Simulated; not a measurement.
B₄C⁺. Total charge 1; doublet. Geometry PBE0-D4/def2-SVP, basis def2-TZVP.

Cartesian coordinates in Å:
```
B 0.634 -0.655 -0.755
B -0.746 0.052 0.407
B 0.975 0.708 -0.013
B -0.823 -1.328 -0.479
C -0.041 1.223 0.840
```

| run | HOMO (eV) | LUMO (eV) |
| --- | --- | --- |
| A | -13.83 | -10.67 |
| B | -13.49 | -11.12 |
| C | -13.05 | -11.47 |
| D | -15.57 | -8.50 |
| E | -12.64 | -11.63 |

Another isomer (doublet) lies 0.36 eV lower at PBE0-D4/def2-TZVP; other spin states weren't run for this one.

HOMO and LUMO are taken over both spins.

Task: The runs used PBE, PBE0, r2SCAN, r2SCANh, ωB97M-V. Estimate which is which.

Result: A PBE0 (25 % exact exchange); B r2SCANh (10 % exact exchange); C r2SCAN (0 % exact exchange); D ωB97M-V (range-separated); E PBE (0 % exact exchange). Exact exchange lowers occupied and raises empty levels; among semilocal functionals meta-GGAs tend to open the gap a little, and such runs are hard to tell apart. The gap grows from 1.01 eV (PBE) to 7.07 eV (ωB97M-V). At PBE0-D4/def2-TZVP, r2SCANh-D4/def2-TZVP, r2SCAN-D4/def2-TZVP, ωB97M-V/def2-TZVP the charge 1 doublet is spin-contaminated (final ⟨S²⟩ up to 0.92, 0.75 for a pure state).

Time and hardware: 5 timed runs behind this (inputs of 5 atoms) took 2 to 7.5 s of wall time each (median 3.6 s), on 4 threads of Arm Neoverse V2. Of these: PBE0-D4/def2-TZVP single point, 2.7 s; wB97M-V/def2-TZVP single point, 7.5 s. This isn't a like-for-like benchmark. The hosts were shared with other jobs. The program was a development build.
